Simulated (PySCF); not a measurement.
# Two-component Hartree-Fock for Ac⁵⁴⁺ (actinium, charge +54)

Start: [Ar] 3d10 4s2 4p5; 4p1/2 filled at m_j = -1/2, +1/2; 4p3/2 filled at m_j = -1/2, +1/2, +3/2. Calculated with PySCF 2.14 in an uncontracted even-tempered set (16 s from 8.6 bohr⁻², ratio 2.8; 14 p from 11 bohr⁻², ratio 2.8; 8 d from 20 bohr⁻², ratio 2.8; 4 f from 50 bohr⁻², ratio 3): generalised Hartree-Fock with the X2C-1e Hamiltonian and a Gaussian nucleus; one run each with spin-orbit coupling (SO) switched off, then screened by Boettger's factors.

```
spinor shell  electrons  ε, spin-free (eV)  ε, screened SO (eV)  weight of nominal j (screened SO)  rms radius, screened SO (bohr)
       1s1/2          2          -110419.9            -110352.5                              1.000                          0.0161
       2s1/2          2           -22988.4             -22965.4                              1.000                          0.0649
       2p1/2          2           -19828.3             -22214.9                              1.000                          0.0545
       2p3/2          4           -19828.3             -18953.3                              1.000                          0.0637
       3s1/2          2            -7918.3              -7909.3                              1.000                           0.164
       3p1/2          2            -7011.7              -7580.3                              1.000                           0.155
       3p3/2          4            -7011.7              -6794.8                              1.000                           0.173
       3d3/2          4            -6193.5              -6286.4                              1.000                           0.149
       3d5/2          6            -6193.5              -6123.6                              1.000                           0.154
       4s1/2          2            -3724.8              -3721.7                              1.000                           0.343
       4p1/2          2            -3398.3              -3582.5                              1.000                           0.334
       4p3/2          3            -3398.3              -3327.3                              1.000                           0.357
```

```csv
quantity,spin-free,screened SO
E (hartree),-23432.80321,-23502.55038
M_J,3/2,3/2
⟨J²⟩,3.750,3.750
⟨L²⟩,2.000,2.160
⟨S²⟩,0.750,0.910
```

Each row is a mean over spinors that exchange with the open shell spreads, by up to 16.072 eV (4s1/2).

Breit and QED terms are absent; they matter most for the inner s and p1/2 levels.

Densities and radii are taken from the X2C orbitals without a picture-change correction, which distorts them close to the nucleus.

Without spin-orbit coupling the j labels of p, d and f shells carry no meaning; the spin-free column gives the mean over the occupied spinors of each nl shell.
